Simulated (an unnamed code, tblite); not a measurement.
Cost and result up the ladder for TiCp2(OMe) (C11H13OTi) (26 atoms). Total charge 0; doublet. Geometry: r2SCAN-D4/def2-SVP.

```tsv
atom	x (Å)	y (Å)	z (Å)
Ti1	-0.084	-0.020	-0.100
C2	1.979	0.367	1.049
C3	1.220	-0.527	1.842
C4	0.036	0.141	2.256
C5	0.085	1.463	1.733
C6	1.273	1.597	0.963
H7	2.918	0.135	0.543
H8	1.472	-1.567	2.053
H9	-0.752	-0.274	2.886
H10	-0.669	2.235	1.881
H11	1.599	2.492	0.432
C12	-1.622	-0.348	-1.863
C13	-1.134	0.979	-1.984
C14	-1.600	1.714	-0.858
C15	-2.352	0.838	-0.040
C16	-2.354	-0.448	-0.650
H17	-1.392	-1.173	-2.536
H18	-0.526	1.370	-2.801
H19	-1.389	2.764	-0.650
H20	-2.823	1.093	0.911
H21	-2.850	-1.341	-0.268
O22	0.772	-1.418	-0.907
C23	1.818	-2.316	-0.957
H24	2.513	-2.215	-0.095
H25	2.415	-2.180	-1.880
H26	1.446	-3.360	-0.961
```

The unnamed code on 2 threads of AMD EPYC 7R13 on a shared host and a share (18 GiB) of an NVIDIA H100 80GB HBM3; xTB runs through tblite. Times are rough, summed over both states, and most runs start from the orbitals of an earlier one. PBE0-D4/def2-TZVP serves as the yardstick here, not as an exact answer. The other state is a singlet.

The xTB rows come from tblite. Single mean-field runs in def2-TZVP are fitted with def2-universal-jkfit. No other spin state of charge 0 was run.

Raw xTB energies of ions are shifted by several eV, and xTB has no spin-polarisation term.

```json
{"level": "GFN2-xTB", "functions": "70", "vertical IE (eV)": "10.63", "difference from PBE0-D4/def2-TZVP (eV)": "4.29"}
{"level": "GFN1-xTB", "functions": "83", "vertical IE (eV)": "11.85", "difference from PBE0-D4/def2-TZVP (eV)": "5.51"}
{"level": "PBE-D4/def2-TZVP", "functions": "495", "wall time": "15 s", "vertical IE (eV)": "6.01", "difference from PBE0-D4/def2-TZVP (eV)": "-0.34"}
{"level": "BLYP-D4/def2-TZVP (with forces)", "functions": "495", "wall time": "15 s", "vertical IE (eV)": "5.93", "difference from PBE0-D4/def2-TZVP (eV)": "-0.41"}
{"level": "PBE0-D4/def2-TZVP", "functions": "495", "wall time": "20 s", "vertical IE (eV)": "6.34", "difference from PBE0-D4/def2-TZVP (eV)": "0.00"}
```
